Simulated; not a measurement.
Consider the ligand exchange at the Si–C bond: `C[AsH]C[SiH3]` + `[OH][Ge][Cl]` → `[SiH3][O][Ge][Cl]` + `C[AsH]C`.

Calculated with an electronic-structure code (gas phase, PBE0-D4/def2-TZVP geometries, no zero-point term in ΔE). CCSD(T)/CBS is the MP2 limit (def2-TZVPP, def2-QZVPP) plus CCSD(T) − MP2 in def2-TZVPP, frozen cores. Functionals use def2-TZVPP. For As, Ge outer-core shells are correlated without core-valence functions, which leaves a few kJ/mol of doubt a bond. Scalar relativity is left out up to krypton. Each species was taken in one conformer, which may not be the lowest.

`C[AsH]C[SiH3]`:

Cartesian coordinates in Å:
```
C -1.929 1.041 -0.964
As -0.920 0.666 0.684
C 0.775 0.084 -0.149
Si 1.790 -1.016 0.972
H -1.843 0.228 -1.685
H -2.978 1.196 -0.712
H -1.540 1.960 -1.406
H -1.474 -0.744 0.871
H 0.570 -0.434 -1.090
H 1.343 0.989 -0.380
H 3.122 -1.303 0.372
H 2.000 -0.361 2.292
H 1.084 -2.307 1.193
```

`[OH][Ge][Cl]`:

Z-matrix (Å, degrees):
```
O
Ge 1 1.772
H 1 0.963 2 115.0
Cl 2 2.212 1 98.5 3 -0.0
```

`[SiH3][O][Ge][Cl]`:

Z-matrix (Å, degrees):
```
Si
O 1 1.655
H 1 1.484 2 107.2
H 1 1.484 2 110.4 3 119.3
H 1 1.484 2 110.5 3 -119.3
Ge 2 1.768 1 138.4 3 179.8
Cl 6 2.210 2 99.4 1 0.0
```

`C[AsH]C`:

```xyz
10

C    -0.771    1.124    0.609
As    0.560   -0.275    0.987
C     0.871   -0.844   -0.872
H    -0.257    1.984    0.176
H    -1.238    1.439    1.543
H    -1.539    0.778   -0.083
H    -0.464   -1.364    1.299
H     1.463   -0.078   -1.374
H     1.440   -1.774   -0.873
H    -0.064   -0.990   -1.413
```

```csv
level,ΔE (kJ/mol),difference from CCSD(T)/CBS
PBE-D4,-82.1,13.3
revPBE-D4,-81.4,14.0
r2SCAN-D4,-93.4,2.0
r2SCANh-D4,-94.2,1.2
B2PLYP,-100.0,-4.6
PBE-QIDH,-93.1,2.3
PBE,-82.4,13.0
PBE0,-87.3,8.1
r2SCANh,-94.5,0.9
LC-ωPBE,-89.9,5.5
HF/def2-SVP,-114.1,-18.7
CCSD(T)/def2-SVP,-96.5,-1.1
SCS-MP2/def2-TZVPP,-101.2,-5.8
CCSD/def2-TZVPP,-98.8,-3.4
HF/def2-QZVPP,-119.0,-23.6
HF/CBS(def2),-119.3,-23.9
CCSD(T)/CBS,-95.4,0
```

Problem. What do rigid-rotor, harmonic-oscillator terms from PBE0-D4/def2-TZVP frequencies (298.15 K, 1 bar) make of the CCSD(T)/CBS value? (Best estimate.)

Solution. The calculation gave: ΔZPE = +1.7 kJ/mol, ΔH = -93.3 kJ/mol, ΔS = 0 J/(mol·K), ΔG = -93.2 kJ/mol. Modes under 50 cm⁻¹ make the entropy rough.

Largest T1 diagnostic among the species: 0.014.

Leaving LDA and LC-ωPBE aside and taking each functional with its dispersion term where it has one, the values, not all of them listed here, spread over 25.7 kJ/mol, from BHLYP-D4 to revPBE-D4. From PBE to PBE0 (25 % exact exchange), in def2-TZVPP and without D4, ΔE moves by −4.9 kJ/mol.

CCSD(T)/CBS has its own doubt, a few kJ/mol and more with outer-core shells, so smaller differences from it don't rank the levels.

Wall times of runs on species here (4 to 13 atoms): revPBE-D4/def2-TZVPP single point (4 runs), 2.4 to 3.3 s each; PBE-D4/def2-TZVPP single point (4 runs), 3 to 4.3 s each; CCSD(T)/def2-SVP single point (4 runs), 3.7 to 11 s each; r2SCANh-D4/def2-TZVPP single point (4 runs), 4.8 to 9 s each; PBE0-D4/def2-TZVP relaxation (4 runs), 24 to 99 s each; PBE0-D4/def2-TZVP vibrational analysis (4 runs), 82 s to 3.7 min each. They ran on 2 to 4 threads of virtual AMD Turin (where recorded). Some hosts were shared, so the times are rough. The program was a development build.
